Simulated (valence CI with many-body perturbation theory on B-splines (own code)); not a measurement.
# No XXXI: input, log and results

Computed by relativistic CI+MBPT: four valence electrons over a frozen Dirac-Fock core [Xe] 4f14, radial functions for each j: 6 s, 6 p, 5 d, 5 f, 1 g, with the one-electron correlation potential Σ1 (screened to all orders), the two-electron term Σ2, the three-electron term Σ3, Breit, model QED; selected single and double excitations, second order for the rest, scaled by the run's own slope (own B-spline code, finite nucleus).

Command, and the settings that its task file holds:

```sh
python run_cv.py task.json out
```

```
atom No  Z=102  mass_number=259  rms_radius_fm=5.8989
core [Xe] 4f14
valence 5d4
avg = 1
basis = S
breit = 1
cap = 10000
capref = 1200
cscale = 1
de = 0.0
dress = 0
ecut = 192.67
eps = 2e-08
extrap = 1
h = 0.27
hh = 1
l2 = 3
lcore = 6
maxit = 60
n2 = 5
natural = 1
nlev = 20
nno = [3, 3, 3, 3, 1]
nroot = 26
nsp = [3, 3, 2, 2, 0]
pt2 = 1
qed = 1
rpa = 1
s1 = 1
s2 = 1
s3 = 1
screen = 1
tol = 2e-05
whole = 1
```

It took 50 s on 1 thread of Intel(R) Xeon(R) Platinum 8375C CPU @ 2.90GHz (Ice Lake) (shared host).

Log. The first blocks belong to the next ion, which gives the ionisation energy. Fields: 2J, parity (1 odd), roots, reference size, generating configurations, candidates as configurations/state functions, variational space P, stored matrix elements, Davidson steps; e2 is the range of second-order energies in hartree. The first line gives the box (bohr), its intervals, the orbitals and the steps of their self-consistent field. Window is the range of levels sought, series limit the energy at which the first omitted orbital would enter, core excitation an estimate of the first excitation out of the core, left out the lowest levels not solved, and shifts from estimates the range by which levels moved from their first estimate, all in cm⁻¹.

```
rmax 6.1 intervals 59 orbitals 40 references ['5d4', '5d3 5f', '5d3 6s', '5d3 6p', '5d2 5f2'] scf 4 t 1.7
2J=3 par=0 roots 2 ref 38 generators 4 cand 1144/2800 P 429/999 nnz 0 it 0
2J=3 par=0 roots 2 ref 38 generators 9 cand 1373/3309 P 675/1629 nnz 0 it 4
   second order: generators 14 cand 1914/4469 e2 -0.00001 -0.00000
reference levels 556, estimated 33, window 512700 1/cm; series limit 2888654, core excitation 1047878
2J=0 par=0 roots 4 ref 17 generators 8 cand 2760/6362 P 1064/1983 nnz 0 it 4
2J=0 par=0 roots 4 ref 17 generators 12 cand 3672/8649 P 1402/2874 nnz 1.1e+06 it 5
   second order: generators 24 cand 5059/11705 e2 -0.00002 -0.00001
2J=2 par=0 roots 4 ref 36 generators 7 cand 3164/18966 P 725/3544 nnz 3e+06 it 5
2J=2 par=0 roots 4 ref 36 generators 11 cand 3588/21561 P 1128/5536 nnz 5.8e+06 it 5
   second order: generators 20 cand 4933/30186 e2 -0.00003 -0.00002
2J=8 par=0 roots 6 ref 42 generators 7 cand 3301/32421 P 496/3557 nnz 3e+06 it 4
2J=8 par=0 roots 6 ref 42 generators 13 cand 3878/39937 P 1165/7883 nnz 1.2e+07 it 5
   second order: generators 23 cand 4995/56205 e2 -0.00004 -0.00002
2J=4 par=0 roots 6 ref 51 generators 8 cand 3334/29070 P 545/3570 nnz 2.9e+06 it 4
2J=4 par=0 roots 6 ref 51 generators 14 cand 4528/40425 P 1255/8325 nnz 1.2e+07 it 8
   second order: generators 25 cand 5572/48413 e2 -0.00003 -0.00001
2J=6 par=0 roots 5 ref 49 generators 7 cand 3330/33161 P 458/3537 nnz 3.1e+06 it 4
2J=6 par=0 roots 5 ref 49 generators 13 cand 4571/47505 P 1088/7967 nnz 1.3e+07 it 5
   second order: generators 23 cand 5042/54678 e2 -0.00003 -0.00002
2J=10 par=0 roots 2 ref 25 generators 3 cand 2463/22986 P 520/3532 nnz 3.2e+06 it 4
2J=10 par=0 roots 2 ref 25 generators 7 cand 3037/26174 P 854/5257 nnz 6.5e+06 it 5
   second order: generators 16 cand 4799/49780 e2 -0.00003 -0.00003
2J=12 par=0 roots 2 ref 14 generators 2 cand 421/1511 P 696/3126 nnz 2.6e+06 it 3
2J=12 par=0 roots 2 ref 14 generators 8 cand 3345/27211 P 864/3870 nnz 3.4e+06 it 5
   second order: generators 13 cand 4211/35342 e2 -0.00002 -0.00002
left out: unestimated 780599, estimated 579164, shifts from estimates -71 to 0
operators 6.4
```

The Davidson iterations converged. The settings are bad on purpose, so the numbers may not be properties of the ion.

The last digits are not significant, and no measured levels were compared; by estimate large intervals hold to a few tenths of a per cent, small ones and those within an open d or f shell to about a per cent. Only levels of the ground parity were solved; by the run's estimate the other parity begins above the list, which can be wrong where configurations are misplaced.

```
Valence energy                            : -145.6868 hartree
Ionisation energy                         : 935.13 eV (NIST: 934 ± 4 eV (theoretical))
Reference configurations for the orbitals : 5d4, 5d3 5f, 5d3 6s, 5d3 6p, 5d2 5f2
Radial orbitals                           : 40
Box radius                                : 6.079 bohr
Largest variational space                 : 8325
Lowest levels                             : (5d3/2^4) J=0 0, (5d3/2^3 5d5/2) J=1 153780, (5d3/2^3 5d5/2) J=4 182730, (5d3/2^3 5d5/2) J=2 187140, (5d3/2^3 5d5/2) J=3 194130, (5d3/2^2 5d5/2^2) J=0 [a] 327890, (5d3/2^2 5d5/2^2) J=2 [a] 328020, (5d3/2^2 5d5/2^2) J=4 [a] 336050, (5d3/2^2 5d5/2^2) J=3 [a] 338100, (5d3/2^2 5d5/2^2) J=5 349060, (5d3/2^2 5d5/2^2) J=1 357250, (5d3/2^2 5d5/2^2) J=6 357730, (5d3/2^2 5d5/2^2) J=3 [b] 364600, (5d3/2^2 5d5/2^2) J=4 [b] 367980 cm⁻¹
```

Levels are named by their leading jj configuration (3d3/2^4 stands for four electrons in 3d with j = 3/2), which in mixed levels can hold well under half, so a name can repeat and another be missing. Letters in brackets count levels of one name in rising energy.
